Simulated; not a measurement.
Gas-phase electronic energies from the program, PBE0-D4/def2-TZVP geometries. CCSD(T)/CBS is the MP2 limit (def2-TZVPP, def2-QZVPP) plus CCSD(T) − MP2 in def2-TZVPP, frozen cores. This one scheme is used for every species. Functionals use def2-TZVPP. Each species was taken in one conformer, which may not be the lowest.

Reaction (ligand exchange at the Si–Cl bond): `FC[SiH](F)Cl` + NH₃ → `N[SiH](F)CF` + HCl

| level | ΔE (kcal/mol) |
| --- | --- |
| ωB97X-V | 7.8 |
| B2PLYP | 7.8 |
| r2SCAN | 8.7 |
| SCS-MP2/def2-QZVPP | 8.0 |

What does CCSD(T)/CBS give? (Estimate.)

The program gave: +7.9 kcal/mol. The listed levels differ from it by -0.1, -0.1, 0.8, 0.1 kcal/mol.

Largest T1 diagnostic among the species: 0.011.

CCSD(T)/CBS has its own doubt, a few kJ/mol and more with outer-core shells, so smaller differences from it don't rank the levels.

Wall-clock times of runs on species here: CCSD(T)/def2-TZVPP single point (4 runs), 0.25 to 90 s each. They ran on 2 to 4 threads of various AMD EPYC, Arm Neoverse and Intel Xeon processors (where recorded). Some shared hosts; development build.
